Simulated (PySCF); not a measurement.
## Relativistic terms along the 6-electron series

Hartree-Fock calculated with PySCF 2.14 for the closed shells 1s1/2, 2s1/2, 2p1/2, each ion in its own even-tempered s, p basis with a Gaussian nucleus. DC is four-component Dirac-Coulomb; Gaunt and Breit enter at first order (for levels, after relaxing the spinors in their mean field); X2C-1e keeps the bare 1/r₁₂; QED is absent.

| ion | E(DC) (hartree) | X2C-1e − DC (hartree) | Gaunt (hartree) | Breit (hartree) |
| --- | --- | --- | --- | --- |
| Se²⁸⁺ | -1652.454 | 0.1859 | 0.8644 | 0.8204 |
| Mo³⁶⁺ | -2576.191 | 0.3471 | 1.684 | 1.597 |
| In⁴³⁺ | -3567.700 | 0.5501 | 2.744 | 2.601 |
| La⁵¹⁺ | -4924.525 | 0.8718 | 4.447 | 4.216 |
| Gd⁵⁸⁺ | -6323.031 | 1.253 | 6.465 | 6.131 |
| Hf⁶⁶⁺ | -8187.123 | 1.841 | 9.516 | 9.030 |
| Au⁷³⁺ | -10077.609 | 2.533 | 12.98 | 12.33 |
| Ac⁸³⁺ | -13266.015 | 3.951 | 19.58 | 18.62 |
| No⁹⁶⁺ | -18485.340 | 7.114 | 32.19 | 30.68 |

Question: With what power of Z does each term grow between Z = 42 and Z = 102?

Answer: X2C-1e − DC: 3.40; Gaunt: 3.33; Breit: 3.33. One-electron relativistic terms scale as Z⁴α² at low Z and faster as Zα grows; two-electron ones (picture change, Gaunt, Breit) as Z³α².

Time and hardware: 9 timed runs behind this took 82 s to 3.1 min of wall time each (median 1.7 min), on one thread of various AMD EPYC, Arm Neoverse and Intel Xeon processors. The hosts were shared with other jobs.
